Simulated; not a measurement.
All-electron atom: the lutetium ion Lu3+ in [Xe] 4f14. Method: scalar-relativistic Kohn-Sham, LDA (Slater exchange, VWN5 correlation), spin-unpolarised, spherical densities, finite nucleus; Fermi nuclear charge, rms radius 5.37 fm; computed with a radial shooting solver on a logarithmic mesh with Libxc functionals.

Unscreened Slater integrals over Kohn-Sham orbitals (cm^-1). Empty in this configuration: 5d.

F0(4f,4f): 286850
F2(4f,4f): 134380
F4(4f,4f): 83933
F6(4f,4f): 60277
F0(4f,5p): 174380
F2(4f,5p): 57822
G2(4f,5p): 29489
G4(4f,5p): 22755
F0(4f,5s): 197940
G3(4f,5s): 35477
F0(4f,4d): 318450
F2(4f,4d): 151410
F4(4f,4d): 96361
G1(4f,4d): 176890
G3(4f,4d): 111270
G5(4f,4d): 78712
F0(4f,5d): 125820
F2(4f,5d): 29756
F4(4f,5d): 14312
G1(4f,5d): 14181
G3(4f,5d): 11259
G5(4f,5d): 8506.9
F0(5p,5p): 144320
F2(5p,5p): 77689
F0(5p,5s): 155080
G1(5p,5s): 103030
F0(5p,4d): 181600
F2(5p,4d): 48858
G1(5p,4d): 13224
G3(5p,4d): 12891
F0(5p,5d): 114230
F2(5p,5d): 54600
G1(5p,5d): 63670
G3(5p,5d): 39141
F0(5s,5s): 169430
F0(5s,4d): 208370
G2(5s,4d): 21213
F0(5s,5d): 118740
G2(5s,5d): 39066
F0(4d,4d): 360800
F2(4d,4d): 182910
F4(4d,4d): 122300
F0(4d,5d): 128610
F2(4d,5d): 22466
F4(4d,5d): 8886.9
G0(4d,5d): 4600.7
G2(4d,5d): 5436.3
G4(4d,5d): 4458.5
F0(5d,5d): 98332
F2(5d,5d): 51460
F4(5d,5d): 33926

Cost: the run behind this took 2.9 s (wall time) on one thread (processor not recorded).
